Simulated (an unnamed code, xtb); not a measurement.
## Relative energy of two isomers of C2H2F4O

Structure X is `O[C@H](F)C(F)(F)F`, a singlet and structure Y is `OC(F)(F)C(F)F`, a singlet. Both are isolated molecules in the gas phase, relaxed with PBE0-D4/def2-SVP; the shapes shown needn't be the lowest conformers.

X (Å):

| atom | x (Å) | y (Å) | z (Å) |
| --- | --- | --- | --- |
| C | -0.6760 | 0.1054 | 0.9022 |
| C | 0.8294 | 0.2749 | 0.6800 |
| F | -0.9800 | -1.1803 | 0.5576 |
| F | 1.5025 | -0.4183 | 1.6077 |
| F | 1.1694 | 1.5541 | 0.7974 |
| F | 1.2011 | -0.1532 | -0.5165 |
| O | -1.0209 | 0.3814 | 2.1844 |
| H | -0.4492 | -0.1306 | 2.7740 |
| H | -1.2236 | 0.7924 | 0.2374 |

Y (Å):

| atom | x (Å) | y (Å) | z (Å) |
| --- | --- | --- | --- |
| C | -1.1290 | -1.4102 | 0.0383 |
| C | -0.3896 | -2.3809 | -0.8832 |
| F | -0.9958 | -0.1617 | -0.4632 |
| F | -0.5501 | -1.3889 | 1.2537 |
| F | -0.4329 | -3.6117 | -0.3565 |
| F | 0.8890 | -1.9946 | -0.9857 |
| O | -2.4197 | -1.7741 | 0.1121 |
| H | -2.8718 | -1.1952 | 0.7413 |
| H | -0.8580 | -2.3874 | -1.8824 |

Question: Estimate which is lower in electronic energy at CCSD(T)/def2-SVP + ΔMP2/def2-TZVPP, and by roughly how much.

Answer: CCSD(T)/def2-SVP + ΔMP2/def2-TZVPP gives E(Y) − E(X) = +1.24 kcal/mol, slightly favouring structure X, which is too small a margin to settle the true order.

How the difference moves with the method:

```csv
level,geometry,E(Y) − E(X) (kcal/mol),departure from the last row (kcal/mol),"job, with rough time for the two"
GFN2-xTB,GFN2-xTB,−2.23,−3.48,optimisation
HF/STO-3G,GFN2-xTB,+1.31,+0.07,"single point, 0.64 s"
r2SCAN-D4/def2-SVP,GFN2-xTB,+1.57,+0.32,"single point, 7.2 s"
PBE0-D4/def2-SVP,PBE0-D4/def2-SVP,+1.65,+0.40,"optimisation, 54 s"
HF/def2-SVP,PBE0-D4/def2-SVP,+0.30,−0.94,part of the CCSD(T) run
MP2/def2-SVP,PBE0-D4/def2-SVP,+1.43,+0.18,part of the CCSD(T) run
CCSD(T)/def2-SVP,PBE0-D4/def2-SVP,+1.34,+0.09,single point
CCSD(T)/def2-SVP + ΔMP2/def2-TZVPP,PBE0-D4/def2-SVP,+1.24,,"single point, 98 s"
```

As drawn, both hold the same kinds of bond in the same numbers.

GFN2-xTB puts the two in the other order. HF/def2-SVP finds them nearly level. The largest departure from CCSD(T)/def2-SVP + ΔMP2/def2-TZVPP is that of GFN2-xTB, 3.48 kcal/mol. The last row adds to CCSD(T) the change of the MP2 difference between the two basis sets, here −0.09 kcal/mol.

With harmonic frequencies from PBE0-D4/def2-SVP (ideal gas, rigid rotor, one conformer each, 298.15 K, 1 atm): the zero-point term adds −0.34 kcal/mol; ΔH is +1.05 and ΔG +0.70 kcal/mol.

The correlated steps freeze 7 core orbitals. Programs: unnamed code, xtb 6.7.1; the last row on 2 threads of Arm Neoverse N1 on a shared host.
